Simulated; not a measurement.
Species: Ti+. Configuration: [Ar] 3d2 4s1. All-electron calculation, scalar-relativistic Kohn-Sham, PBEsol, spin-polarised, spherical densities, finite nucleus; open shells are filled with parallel spins first; Fermi nuclear charge, rms radius 3.5921 fm. Program: a radial shooting solver on a logarithmic mesh with Libxc functionals.

Local quantities along the radius. ELF = 1/(1 + alpha^2) is the electron localisation function; alpha = (tau - tau_W)/tau_unif compares the Pauli kinetic energy density with that of the uniform gas (summed over spins). tau is taken from the large components.

| r (bohr) | ELF | alpha |
|---|---|---|
| 0.002285 | 1.000 | 0.01421 |
| 0.003 | 1.000 | 0.01446 |
| 0.003937 | 1.000 | 0.01501 |
| 0.005168 | 1.000 | 0.01594 |
| 0.006838 | 1.000 | 0.01744 |
| 0.008976 | 1.000 | 0.01971 |
| 0.01178 | 0.999 | 0.02326 |
| 0.01546 | 0.999 | 0.02902 |
| 0.0203 | 0.998 | 0.03889 |
| 0.02664 | 0.997 | 0.05718 |
| 0.03525 | 0.991 | 0.09617 |
| 0.04627 | 0.967 | 0.1840 |
| 0.06074 | 0.859 | 0.4058 |
| 0.07972 | 0.533 | 0.9362 |
| 0.1046 | 0.277 | 1.614 |
| 0.1374 | 0.348 | 1.368 |
| 0.1817 | 0.661 | 0.7157 |
| 0.2385 | 0.830 | 0.4528 |
| 0.3131 | 0.815 | 0.4762 |
| 0.411 | 0.429 | 1.154 |
| 0.5394 | 0.127 | 2.627 |
| 0.7081 | 0.501 | 0.9973 |
| 0.9294 | 0.820 | 0.4688 |
| 1.23 | 0.773 | 0.5414 |
| 1.614 | 0.467 | 1.069 |
| 2.119 | 0.211 | 1.932 |
| 2.781 | 0.347 | 1.371 |
| 3.65 | 0.607 | 0.8052 |
| 4.791 | 0.616 | 0.7891 |
| 6.339 | 0.331 | 1.422 |
| 8.321 | 0.039 | 4.990 |

On this mesh the ELF has minima near r = 0.12, 0.54, 2.1 bohr, which separate the shells, and maxima near 0.27 (0.85), 1.1 (0.82), 4.2 (0.65).

Time and hardware: the calculation behind this took 0.15 s on one thread of Intel Xeon Platinum 8488C. The host was shared, so the time is rough.
